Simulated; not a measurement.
CH3BN2O can be A, `NB1N=C1O`, or B, `N=C1OB1N`.

Gas-phase electronic energies from the program, PBE0-D4/def2-TZVP geometries. CBS: MP2 limit from def2 TZ/QZ plus the TZ coupled-cluster correction, frozen cores. Functionals use def2-TZVPP. Each species was taken in one conformer, which may not be the lowest.

A:

Z-matrix (Å, degrees):
```
N
B 1 1.384
H 1 1.005 2 122.3
H 1 1.003 2 123.0 3 180.0
N 2 1.445 1 145.5 3 0.0
C 2 1.453 1 161.6 3 180.0
O 6 1.315 2 164.5 1 0.0
H 7 0.971 6 107.7 2 180.0
```

B:

```xyz
8

N     1.613   -1.700    0.288
C     0.778   -0.779    0.278
O     0.351    0.016    1.370
B    -0.235    0.306    0.157
N    -1.164    1.184   -0.351
H     1.718   -2.091   -0.645
H    -1.629    1.868    0.222
H    -1.431    1.195   -1.319
```

(1) Which is lower in electronic energy at CCSD(T)/CBS, and by how much? (An estimate is asked.)

(2) Give E(B) − E(A) in kJ/mol with PBE0-D4, CCSD/def2-TZVPP, CCSD(T)/def2-TZVPP, r2SCAN-D4, PBE-D4, LDA (SPW92), B2PLYP. (Estimate.)

(3) Does the order hold for the free energy at 298.15 K (harmonic terms from PBE0-D4)? (An estimate is asked.)

Largest T1 diagnostic: 0.015.

Results:

(1) The calculation gave: B, by 23.5 kJ/mol.

(2) The calculation gave: PBE0-D4 -20.8, CCSD/def2-TZVPP -20.8, CCSD(T)/def2-TZVPP -24.6, r2SCAN-D4 -30.5, PBE-D4 -31.1, LDA (SPW92) -27.1, B2PLYP -27.0. None reverses the order clearly.

(3) The program gave: Yes: G(B) − G(A) = -24.7 kJ/mol, for one conformer each.

Leaving LDA and LC-ωPBE aside and taking each functional with its dispersion term where it has one, the values, not all of them listed here, spread over 20.1 kJ/mol, from BLYP-D4 to BHLYP-D4. LDA lies +4.2 kJ/mol from PBE without D4. At CCSD(T), def2-SVP lies +4.4 kJ/mol from the extrapolated value and def2-TZVPP −1.0 kJ/mol.

Wall times of runs on species here (8 atoms): BLYP-D4/def2-TZVPP single point (2 runs), 2.2 to 2.3 s each; PBE-D4/def2-TZVPP single point (2 runs), 2.6 s each; PBE0-D4/def2-TZVPP single point (2 runs), 2.7 to 2.9 s each; CCSD(T)/def2-SVP single point (2 runs), 3.9 to 4.1 s each; PBE0-D4/def2-TZVP relaxation (2 runs), 24 to 27 s each; PBE0-D4/def2-TZVP vibrational analysis (2 runs), 1.9 min each. They ran on 2 threads of Arm Neoverse V1. The hosts were shared with other jobs. The program was a development build.
